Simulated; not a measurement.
`CBC(F)Cl` + H₂O → `OBC(F)Cl` + CH₄  (formal hydrolysis of a B–C bond)

Calculated with an electronic-structure code (gas phase, PBE0-D4/def2-TZVP geometries, no zero-point term in ΔE). CBS: MP2 limit from def2 TZ/QZ plus the TZ coupled-cluster correction, frozen cores. This one scheme is used for every species. DFT in def2-TZVPP. B3LYP here is the variant with VWN-RPA as its local correlation; programs differ in this. One conformer a species, not always the lowest. Close contacts that the SMILES don't draw, and that count in the energies: Cl···B 2.39 Å in `CBC(F)Cl`.

`CBC(F)Cl`:

Cartesian coordinates in Å:
```
C -0.047 -0.784 1.121
B 0.118 0.524 0.303
C -0.233 0.584 -1.222
F -0.981 -0.414 -1.747
Cl 1.530 0.299 -1.606
H 0.753 -0.932 1.849
H -0.968 -0.664 1.710
H -0.167 -1.684 0.515
H 0.490 1.552 0.789
H -0.496 1.519 -1.712
```

H₂O:

```xyz
3

O    -0.262   -0.094    0.272
H    -0.420    0.362   -0.557
H     0.682   -0.268    0.285
```

`OBC(F)Cl`:

```xyz
8

O     1.255   -0.411    1.109
B     0.297    0.423    0.683
C    -0.453    0.115   -0.683
F     0.156   -0.909   -1.371
Cl   -2.093   -0.403   -0.203
H     1.415   -1.138    0.495
H     0.007    1.375    1.341
H    -0.584    0.950   -1.373
```

CH₄:

Cartesian coordinates in Å:
```
C 0.000 0.000 0.000
H 0.180 0.800 -0.717
H 0.329 -0.948 -0.424
H -1.065 -0.053 0.226
H 0.556 0.201 0.915
```

```json
{"level": "PBE-D4", "ΔE (kJ/mol)": "-133.6", "difference from CCSD(T)/CBS": "2.6"}
{"level": "B3LYP-D4", "ΔE (kJ/mol)": "-143.7", "difference from CCSD(T)/CBS": "-7.5"}
{"level": "ωB97X-V", "ΔE (kJ/mol)": "-141.7", "difference from CCSD(T)/CBS": "-5.5"}
{"level": "B2PLYP", "ΔE (kJ/mol)": "-145.8", "difference from CCSD(T)/CBS": "-9.6"}
{"level": "PBE0", "ΔE (kJ/mol)": "-136.3", "difference from CCSD(T)/CBS": "-0.1"}
{"level": "B3LYP", "ΔE (kJ/mol)": "-147.6", "difference from CCSD(T)/CBS": "-11.4"}
{"level": "CCSD/def2-TZVPP", "ΔE (kJ/mol)": "-141.5", "difference from CCSD(T)/CBS": "-5.3"}
{"level": "CCSD(T)/def2-TZVPP", "ΔE (kJ/mol)": "-140.0", "difference from CCSD(T)/CBS": "-3.8"}
{"level": "SCS-MP2/def2-QZVPP", "ΔE (kJ/mol)": "-140.7", "difference from CCSD(T)/CBS": "-4.5"}
{"level": "CCSD/CBS(def2)", "ΔE (kJ/mol)": "-137.7", "difference from CCSD(T)/CBS": "-1.5"}
{"level": "CCSD(T)/CBS", "ΔE (kJ/mol)": "-136.2", "difference from CCSD(T)/CBS": "0"}
```

Largest T1 diagnostic among the species: 0.013.

The D4 term adds +3.9 kJ/mol with B3LYP and +2.2 kJ/mol with PBE0; it sums over pairs of atoms, weighted by their polarisabilities, and B3LYP, whose exchange is more repulsive, gets the larger term. In def2-TZVPP, CCSD(T) changes the Hartree–Fock value by +14.5 kJ/mol (the triples alone add +1.5 kJ/mol) and MP2 changes it by +16.5 kJ/mol.

CCSD(T)/CBS has its own doubt, a few kJ/mol and more with outer-core shells, so smaller differences from it don't rank the levels.

Wall-clock times of runs on species here (3 to 10 atoms): PBE-D4/def2-TZVPP single point (4 runs), 0.25 to 3 s each on 2 to 4 threads; PBE0-D4/def2-TZVP vibrational analysis (3 runs), 0.8 s to 2.3 min each on 2 threads; B3LYP-D4/def2-TZVPP single point (4 runs), 0.25 to 5.5 s each on 2 to 4 threads; wB97X-V/def2-TZVPP single point (4 runs), 0.5 to 10 s each on 2 to 4 threads; PBE0-D4/def2-TZVP relaxation (4 runs), 0.8 to 39 s each on 2 to 4 threads; CCSD(T)/def2-TZVPP single point (4 runs), 0.3 s to 2.1 min each on 2 to 4 threads. They ran on Arm Neoverse V1 or Arm Neoverse V2 (where recorded). Some hosts were shared, and the program was a development build.
